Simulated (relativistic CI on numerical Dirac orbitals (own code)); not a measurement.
**Energy levels of Fr64+**

Computed by Dirac-Coulomb-Breit CI, orbitals from a KLI potential per configuration, a model potential for QED, unscaled Slater integrals (own radial code, finite nucleus).

Configurations in the expansion (outside the closed core [Ne]): 3s²3p⁶3d⁵, 3s²3p⁵3d⁶, 3s²3p⁴3d⁷, 3s3p⁶3d⁶, 3p⁶3d⁷, 3s3p⁵3d⁷, 3s²3p⁶3d⁴4s, 3s²3p⁶3d⁴4p, 3s²3p⁴3d⁶4s, 3s²3p⁶3d⁴4d, 3s²3p⁴3d⁶4p, 3s²3p⁵3d⁵4s, 3s²3p⁶3d⁴4f, 3s3p⁵3d⁶4s, 3s²3p⁵3d⁵4p, 3s3p⁵3d⁶4p, 3s²3p⁶3d³4s², 3s3p⁶3d⁵4s, 3s²3p⁶3d³4s4p, 3p⁶3d⁶4p. Levels of other configurations are missing.

The lowest level is 3s²3p⁶3d⁵ ²D5/2, with 28 % of that term; Hund's rules for 3s²3p⁶3d⁵ give ⁶S with J = 5/2, of which the calculation keeps J, while another term leads.

```csv
No.,Configuration,Term,J,E (eV),%,Next component (%),jj configuration (%)
1,3s²3p⁶3d⁵,²D,5/2,0.000,28,23 ⁴P,3d5/2 (99)
2,3s²3p⁶3d⁵,⁶S,5/2,137.718,30,23 ⁴P,3d3/2^3 3d5/2^2 (98)
3,3s²3p⁶3d⁵,⁴G,7/2,151.383,30,27 ²F,3d3/2^3 3d5/2^2 (100)
4,3s²3p⁶3d⁵,²H,11/2,152.345,47,28 ⁴G,3d3/2^3 3d5/2^2 (100)
5,3s²3p⁶3d⁵,⁴D,3/2,154.284,37,26 ⁴P,3d3/2^3 3d5/2^2 (99)
6,3s²3p⁶3d⁵,²G,9/2,160.279,36,23 ⁴F,3d3/2^3 3d5/2^2 (99)
7,3s²3p⁶3d⁵,²D,5/2,165.612,40,22 ²F,3d3/2^3 3d5/2^2 (98)
8,3s²3p⁶3d⁵,²F,7/2,170.809,39,36 ²G,3d3/2^3 3d5/2^2 (99)
9,3s²3p⁶3d⁵,²S,1/2,172.117,36,34 ⁴P,3d3/2^3 3d5/2^2 (97)
10,3s²3p⁶3d⁵,²D,3/2,194.690,66,16 ⁴F,3d3/2^3 3d5/2^2 (97)
11,3s²3p⁶3d⁵,⁶S,5/2,287.410,39,26 ⁴G,3d3/2^2 3d5/2^3 (98)
12,3s²3p⁶3d⁵,⁴G,11/2,298.506,51,48 ²I,3d3/2^2 3d5/2^3 (100)
13,3s²3p⁶3d⁵,⁴D,7/2,298.728,52,43 ⁴G,3d3/2^2 3d5/2^3 (100)
14,3s²3p⁶3d⁵,⁴G,9/2,301.187,65,34 ²G,3d3/2^2 3d5/2^3 (99)
15,3s²3p⁶3d⁵,²I,13/2,304.238,100,,3d3/2^2 3d5/2^3 (100)
16,3s²3p⁶3d⁵,⁴D,1/2,308.725,79,19 ²S,3d3/2^2 3d5/2^3 (99)
17,3s²3p⁶3d⁵,⁴P,3/2,309.588,54,36 ⁴F,3d3/2^2 3d5/2^3 (99)
18,3s²3p⁶3d⁵,²F,5/2,310.749,42,34 ⁴D,3d3/2^2 3d5/2^3 (99)
19,3s²3p⁶3d⁵,²H,9/2,316.825,53,46 ⁴F,3d3/2^2 3d5/2^3 (100)
20,3s²3p⁶3d⁵,²G,7/2,320.067,61,35 ²F,3d3/2^2 3d5/2^3 (100)
21,3s²3p⁶3d⁵,²D,3/2,322.950,82,18 ⁴D,3d3/2^2 3d5/2^3 (97)
22,3s²3p⁶3d⁵,⁴F,5/2,323.345,66,26 ²D,3d3/2^2 3d5/2^3 (99)
23,3s²3p⁶3d⁵,²G,7/2,331.143,49,31 ²F,3d3/2^2 3d5/2^3 (99)
24,3s²3p⁶3d⁵,⁴P,1/2,331.476,50,44 ²P,3d3/2^2 3d5/2^3 (95)
25,3s²3p⁶3d⁵,²G,9/2,342.501,81,10 ⁴F,3d3/2^2 3d5/2^3 (99)
26,3s²3p⁶3d⁵,²P,3/2,362.079,74,23 ²D,3d3/2^2 3d5/2^3 (99)
27,3s²3p⁶3d⁵,²D,5/2,367.723,82,9 ²F,3d3/2^2 3d5/2^3 (98)
28,3s²3p⁶3d⁵,⁴P,5/2,450.381,33,25 ²F,3d3/2 3d5/2^4 (99)
29,3s²3p⁶3d⁵,²F,7/2,462.082,28,25 ⁴F,3d3/2 3d5/2^4 (100)
30,3s²3p⁶3d⁵,²H,11/2,463.224,53,27 ²I,3d3/2 3d5/2^4 (100)
31,3s²3p⁶3d⁵,⁴D,3/2,465.986,32,26 ²D,3d3/2 3d5/2^4 (99)
32,3s²3p⁶3d⁵,²G,9/2,472.409,48,20 ⁴F,3d3/2 3d5/2^4 (99)
33,3s²3p⁶3d⁵,²D,5/2,478.351,55,23 ²F,3d3/2 3d5/2^4 (98)
34,3s²3p⁶3d⁵,²G,7/2,482.957,47,37 ²F,3d3/2 3d5/2^4 (99)
35,3s²3p⁶3d⁵,²P,1/2,490.779,39,39 ²S,3d3/2 3d5/2^4 (97)
36,3s²3p⁶3d⁵,²D,3/2,511.718,73,15 ²P,3d3/2 3d5/2^4 (98)
37,3s²3p⁵3d⁶,⁴G°,11/2,532.210,44,28 ⁶F°,3p3/2^3 3d5/2^2 (98)
38,3s²3p⁵3d⁶,²D°,5/2,542.379,32,24 ⁴P°,3p3/2^3 3d5/2^2 (98)
39,3s²3p⁵3d⁶,⁴F°,9/2,544.533,40,25 ²G°,3p3/2^3 3d5/2^2 (98)
40,3s²3p⁵3d⁶,⁴D°,7/2,549.649,40,24 ²F°,3p3/2^3 3d5/2^2 (98)
41,3s²3p⁵3d⁶,²P°,1/2,557.195,42,21 ²S°,3p3/2^3 3d5/2^2 (98)
42,3s²3p⁵3d⁶,⁴D°,7/2,576.018,30,29 ²F°,3p3/2^3 3d5/2^2 (99)
43,3s²3p⁵3d⁶,²P°,3/2,583.644,38,18 ⁴D°,3p3/2^3 3d5/2^2 (96)
44,3s²3p⁵3d⁶,²D°,5/2,601.072,27,21 ²F°,3p3/2^3 3d5/2^2 (97)
45,3s²3p⁵3d⁶,²P°,3/2,602.372,26,22 ²D°,3p3/2^3 3d5/2^2 (98)
46,3s²3p⁶3d⁵,²D,5/2,623.468,34,24 ²F,3d5/2^5 (99)
47,3s²3p⁵3d⁶,⁶F°,11/2,677.903,46,20 ²H°,3p3/2^3 3d3/2^3 3d5/2^3 (97)
48,3s²3p⁵3d⁶,⁶F°,9/2,679.026,41,17 ⁴F°,3p3/2^3 3d3/2^3 3d5/2^3 (98)
49,3s²3p⁵3d⁶,⁴H°,13/2,683.374,69,23 ⁴I°,3p3/2^3 3d3/2^3 3d5/2^3 (99)
50,3s²3p⁵3d⁶,⁴P°,5/2,689.276,23,16 ²F°,3p3/2^3 3d3/2^3 3d5/2^3 (98)
51,3s²3p⁵3d⁶,²D°,3/2,689.834,29,25 ⁴F°,3p3/2^3 3d3/2^3 3d5/2^3 (99)
52,3s²3p⁵3d⁶,⁴F°,7/2,690.056,35,21 ⁶D°,3p3/2^3 3d3/2^3 3d5/2^3 (99)
53,3s²3p⁵3d⁶,⁴I°,15/2,693.100,67,33 ²K°,3p3/2^3 3d3/2^3 3d5/2^3 (99)
54,3s²3p⁵3d⁶,⁶D°,9/2,693.216,22,20 ⁴F°,3p3/2^3 3d3/2^3 3d5/2^3 (98)
55,3s²3p⁵3d⁶,²F°,7/2,695.646,36,18 ⁴D°,3p3/2^3 3d3/2^3 3d5/2^3 (99)
56,3s²3p⁵3d⁶,⁴P°,1/2,700.244,33,24 ⁴D°,3p3/2^3 3d3/2^3 3d5/2^3 (98)
57,3s²3p⁵3d⁶,²I°,13/2,703.200,46,43 ⁴H°,3p3/2^3 3d3/2^3 3d5/2^3 (100)
58,3s²3p⁵3d⁶,⁴G°,11/2,704.262,39,27 ⁴H°,3p3/2^3 3d3/2^3 3d5/2^3 (99)
59,3s²3p⁵3d⁶,²G°,9/2,704.536,31,27 ⁴F°,3p3/2^3 3d3/2^3 3d5/2^3 (99)
60,3s²3p⁵3d⁶,⁴D°,3/2,705.297,25,24 ²P°,3p3/2^3 3d3/2^3 3d5/2^3 (98)
61,3s²3p⁵3d⁶,⁴D°,7/2,709.170,31,17 ²F°,3p3/2^3 3d3/2^3 3d5/2^3 (98)
62,3s²3p⁵3d⁶,⁴D°,5/2,714.899,21,16 ²F°,3p3/2^3 3d3/2^3 3d5/2^3 (98)
63,3s²3p⁵3d⁶,²G°,9/2,720.598,35,35 ⁴G°,3p3/2^3 3d3/2^3 3d5/2^3 (99)
64,3s²3p⁵3d⁶,⁴D°,5/2,721.412,38,15 ⁴F°,3p3/2^3 3d3/2^3 3d5/2^3 (98)
65,3s²3p⁵3d⁶,²P°,3/2,722.578,29,28 ⁴D°,3p3/2^3 3d3/2^3 3d5/2^3 (96)
66,3s²3p⁵3d⁶,²H°,11/2,729.552,57,24 ⁴G°,3p3/2^3 3d3/2^3 3d5/2^3 (98)
67,3s²3p⁵3d⁶,²F°,7/2,729.829,39,23 ²G°,3p3/2^3 3d3/2^3 3d5/2^3 (98)
68,3s²3p⁵3d⁶,²F°,5/2,731.569,27,18 ²D°,3p3/2^3 3d3/2^3 3d5/2^3 (97)
69,3s²3p⁵3d⁶,⁴D°,7/2,732.614,23,20 ²G°,3p3/2^3 3d3/2^3 3d5/2^3 (97)
70,3s²3p⁵3d⁶,²D°,3/2,734.441,40,16 ⁴P°,3p3/2^3 3d3/2^3 3d5/2^3 (99)
```

Energies count from the lowest computed level; ° marks odd parity. Filled j subshells are mostly left out of the jj labels.

The mean weight of the leading LS term, summed over parents, in these 70 levels is 44 %, and that of the leading jj configuration (from the same eigenvectors) 98 %, so jj coupling describes them better and the LS labels are nominal.

At this charge energies of transitions that change n are usually good to better than 1 %, and those within a shell (Δn = 0) to a few per cent.

LS names give the leading component of a level, which can be under half, so a name can repeat, a term be missing and a line seem to break the LS rules.

Time and hardware: the calculation behind this took 12 s on one thread (processor not recorded).
